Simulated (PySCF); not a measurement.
Ionisation of `[SiH3]C#C[SiH3]` (C2H6Si2)

Parent: `[SiH3]C#C[SiH3]` (C2H6Si2). Atom numbers as in the mapped SMILES `[SiH3:1][C:2]#[C:3][SiH3:4]`.

These are calculated values, ωB97X-D3(BJ)/ma-def2-TZVP in PySCF (grid level 2) at geometries from PBE0-D3(BJ)/def2-SVP. The prefix ma- adds one diffuse s and one diffuse p function on all atoms but H. ωB97X-D3(BJ) is ωB97X-V with D3(BJ) in place of VV10. Thermal corrections: PBE0-D3(BJ)/def2-SVP frequencies, unscaled, ideal gas at 298.15 K and 1 bar, quasi-RRHO entropy.

Frontier levels of the parent: HOMO -10.58 eV, LUMO 0.99 eV.

Oxidation to the radical cation:
- Vertical ionisation energy (electronic): 10.39 eV
- Adiabatic ionisation energy (with zero-point energy): 10.01 eV
- Adiabatic, electronic part: 10.10 eV
- Vertical gap at the product's structure: 9.74 eV
- Inner reorganisation energy (four-point): 645 meV
- Relaxation of product / of parent: 288 / 357 meV
- ⟨S²⟩ of the product: 0.753
- Largest spin populations: C3 0.46, C2 0.46
- Largest changes of atomic charge: C3 0.29, C2 0.29
- Distances that move most (Å): C2–C3 1.224 → 1.265; Si1–C2 1.836 → 1.873; C3–Si4 1.836 → 1.873; Si1–H 1.491 → 1.481
- Potential in acetonitrile: 7.86 V absolute, 3.31 V against Fc+/Fc computed at 4.54 V (solvation -4 → -208 kJ/mol)

Solvents are IEF-PCM continua (electrostatics only, gas-phase structures); absolute potentials refer to an electron at rest in vacuum. Fc+/Fc in acetonitrile, 4.54 V, is ωB97X-D3(BJ)/ma-def2-TZVP on PBE0-D3(BJ)/def2-SVP structures with GFN2-xTB thermal terms. Benchmark calculations put it near 5.0 V in acetonitrile and DMSO, so it is about 0.5 V low, and the value against it can read up to that much too high.

Measured values (NIST Chemistry WebBook, evaluated or the median of agreeing entries): vertical ionisation energy 10.46 eV (computed 10.39, difference -0.07).

Differences come from unrounded values, so a last digit can differ from that of the printed terms.

The PySCF run behind this (10 atoms in its input) took 10 min of wall time on one thread of Intel Xeon Platinum 8259CL, with a peak memory of 0.74 GiB. The host was shared with other jobs, which can slow a run.
